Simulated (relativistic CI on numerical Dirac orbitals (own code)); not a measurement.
Calculated at this level of theory: Dirac-Coulomb-Breit CI, KLI orbitals optimised for each configuration, a model potential for QED, unscaled Slater integrals (own radial code, finite nucleus).

The strongest absorption lines from the ground level of an ion, among the configurations computed and to levels below about 160 eV (vacuum wavelength in Å, gf): 81.527 (4.1), 86.388 (2.9), 115.40 (3.7), 115.53 (2), 116.77 (1.3), 141.25 (10), 148.57 (1.8), 152.71 (3.9).

**Question.** Which ion is it?
A. Nh¹²⁺
B. Mc¹⁴⁺
C. Ts¹⁸⁺
D. Ts¹⁶⁺

**Answer.** D. Ts¹⁶⁺ has 101 electrons and the ground level 5f14.6s2.6p6.6d 2D_3/2; the strongest line goes to 5f14.6s2.6p6.6f 2F°_5/2. The pattern of lines fixes the number of electrons, and along that sequence the line energies rise steadily with the charge (about as its square where n changes within one kind of shell, about linearly where n is kept but much faster in heavy ions where fine structure, which grows about as Z⁴, sets the gap, and irregularly where shells cross), which fixes Z. Configurations outside the model, such as inner-shell arrays, can give stronger lines. At this charge energies of transitions that change n are usually good to better than 1 %, and those within a shell (Δn = 0) to a few per cent.

LS names give the leading component of a level, which can be under half, so a name can repeat, a term be missing and a line seem to break the LS rules.

The calculation behind this took 2.8 s of wall time on one thread of Arm Neoverse N1. The host was shared, so the time is rough.
